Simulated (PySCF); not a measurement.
## How methods differ on the ionisation energy of Hs⁷⁹⁺

Hs⁷⁹⁺ [Ar] 3d10 4s1 (2S) → Hs⁸⁰⁺ [Ar] 3d10 (1S), as a difference of total energies. Calculation: PySCF 2.14, in an even-tempered Gaussian basis (17 s from 16 bohr⁻², ratio 2.5; 11 p from 21 bohr⁻², ratio 2.5; 7 d from 37 bohr⁻², ratio 2.5; 4 f from 89 bohr⁻², ratio 2.7; 4 g from 130 bohr⁻², ratio 2.7); no relativity, point nucleus. Correlated levels: outer shells: [Ne] frozen; virtual orbitals above 40 to 60 times the deepest correlated orbital energy dropped. The calculations carry no spin-orbit coupling.

| method | ionisation energy (eV) |
| --- | --- |
| UHF | 6268.2 |
| PBE | 6279.5 |
| PBE0 | 6276.8 |
| B2PLYP | 6274.3 |
| r2SCANh | 6269.8 |
| MP2 (outer shells) | 6269.5 |
| SCS-MP2 (outer shells) | 6269.2 |

Q: Estimate what LDA gives.

A: 6277.0 eV, closest to PBE0 among the rows shown.

Q: Estimate what r2SCAN gives.

A: 6269.8 eV, closest to r2SCANh among the rows shown.

The gap to the reference is mostly relativistic.

For comparison: 7340 ± 140 eV (theoretical estimate listed by NIST; NIST Atomic Spectra Database, ionization energies).
